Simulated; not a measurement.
The gradient vanishes at this geometry of Cl3Te (charge +1), reached from a start meant as [TeCl3]+ (point group Cs).

```xyz
4

Te    -0.9258    -1.0404     1.7191
Cl     1.9158    -0.2595    -0.5795
Cl     0.0561     0.4045     0.3356
Cl    -1.0461     0.8954    -1.4753
```
Charge +1, spin multiplicity 1.

### Question
Minimum or saddle, according to PBE0/def2-TZVP with def2 ECPs, restricted?

### Answer
Minimum. Vibrational wavenumbers (cm⁻¹): 108, 114, 158, 270, 306, 426. Another start of this set ends 6.00 eV lower at this level (the intended structure, SMILES Cl[Te+](Cl)Cl; C3v).
